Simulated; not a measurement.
`C[O][Zn][F]` + `CCCC=O` → `[F][ZnH]` + `CCCC(=O)OC`  (formal exchange of groups at a Zn–O bond)

Computed with an electronic-structure code on PBE0-D4/def2-TZVP structures; ΔE is electronic, products minus reactants. CCSD(T)/CBS is the MP2 limit (def2-TZVPP, def2-QZVPP) plus CCSD(T) − MP2 in def2-TZVPP, frozen cores. DFT in def2-TZVPP. Scalar relativity is left out up to krypton. Each species was taken in one conformer, which may not be the lowest.

`C[O][Zn][F]`:

```xyz
7

C     0.075    1.049    0.148
O     0.765   -0.169    0.047
Zn    0.032   -1.741   -0.232
F    -0.569   -3.350   -0.504
H    -0.476    1.302   -0.767
H    -0.635    1.067    0.985
H     0.809    1.842    0.322
```

`CCCC=O`:

Z-matrix (Å, degrees):
```
C
C 1 1.520
H 1 1.091 2 111.1
H 1 1.092 2 111.1 3 -119.9
H 1 1.094 2 111.1 3 120.4
C 2 1.518 1 113.0 3 -60.9
H 2 1.094 1 109.7 3 177.5
H 2 1.094 1 109.6 3 60.6
C 6 1.499 2 115.1 1 72.5
H 6 1.099 2 111.7 1 -167.1
H 6 1.099 2 111.8 1 -50.3
O 9 1.201 6 125.2 2 5.7
H 9 1.113 6 114.6 2 -175.4
```

`[F][ZnH]`:

```xyz
3

F     1.328   -0.177    0.995
Zn   -0.064    0.009   -0.048
H    -1.263    0.169   -0.947
```

`CCCC(=O)OC`:

Z-matrix (Å, degrees):
```
C
C 1 1.518
H 1 1.092 2 111.2
H 1 1.094 2 111.3 3 120.0
H 1 1.094 2 111.3 3 -120.1
C 2 1.516 1 112.1 3 -180.0
H 2 1.093 1 110.3 3 58.2
H 2 1.093 1 110.3 3 -58.2
C 6 1.503 2 113.4 1 -180.0
H 6 1.096 2 111.3 1 -58.5
H 6 1.096 2 111.3 1 58.5
O 9 1.201 6 125.7 2 0.3
O 9 1.341 6 111.0 2 -179.7
C 13 1.423 9 115.3 6 -180.0
H 14 1.091 13 110.7 9 60.3
H 14 1.088 13 105.9 9 -179.9
H 14 1.091 13 110.7 9 -60.2
```

```
      species  PBE0 energy (Eh)
`C[O][Zn][F]`       -1994.02150
     `CCCC=O`        -232.27203
   `[F][ZnH]`       -1879.55847
 `CCCC(=O)OC`        -346.75358
```

**Question.** Work out ΔE.

**Answer.** ΔE = (-1879.55847) + (-346.75358) − (-1994.02150) − (-232.27203) = -0.01852 Eh = -48.6 kJ/mol. CCSD(T)/CBS gives -31.2 kJ/mol.

Largest T1 diagnostic among the species: 0.018.

The D4 term adds −3.2 kJ/mol with B3LYP and −2.0 kJ/mol with PBE0; it sums over pairs of atoms, weighted by their polarisabilities, and B3LYP, whose exchange is more repulsive, gets the larger term.

B3LYP here is the variant with VWN-RPA as its local correlation; programs differ in this.

Wall-clock times of runs on species here (3 to 17 atoms): PBE0-D4/def2-TZVPP single point (4 runs), 0.81 to 9.6 s each on 2 to 4 threads, plus one NVIDIA H100 GPU for one of the runs; PBE0-D4/def2-TZVP vibrational analysis, 9.5 s on 2 threads; CCSD(T)/def2-TZVPP single point (2 runs), 10 to 97 s each on 2 to 4 threads, plus one NVIDIA H100 GPU for one of the runs; PBE0-D4/def2-TZVP relaxation (4 runs), 4.9 s to 6.3 min each on 2 to 4 threads, plus one NVIDIA H100 GPU for one of the runs. They ran on AMD EPYC 7R13 or Intel Xeon at 2.8 GHz (where recorded). Some hosts and some GPUs were shared, and the program was a development build.
